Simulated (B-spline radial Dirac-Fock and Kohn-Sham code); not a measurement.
Subshell cross sections of Ra⁶⁺, photon energy 199 eV

System: the Ra⁶⁺ ion, [Xe] 4f14 5d10 6s2 6p2.

Method: Dirac-Hartree-Slater photoionisation with all multipoles and Dirac-Fock thresholds. Computed with a radial B-spline solver. The asymmetry parameter β is from the dipole term alone. Kinetic energies are from the vacuum level. Open shells are spread statistically over j, without multiplet splitting.

```
  subshell  electrons  binding (eV)  kinetic (eV)  σ (kb)      β
O4 (5d3/2)          4         146.6         52.42     169   1.47
O5 (5d5/2)          6         140.9         58.06       ?      ?
   P1 (6s)          2         99.64         99.36    35.4   1.16
P2 (6p1/2)       0.67         83.68         115.3    11.1   0.12
P3 (6p3/2)       1.33         75.95         123.1    31.3  -0.15
```

Question: What are σ and β for O5 (5d5/2)?

Answer: σ = 205 kb, the largest of all subshells and 45 % of the total, and β = 0.95.

At such low photon energies correlation between channels can change these cross sections by tens of per cent.
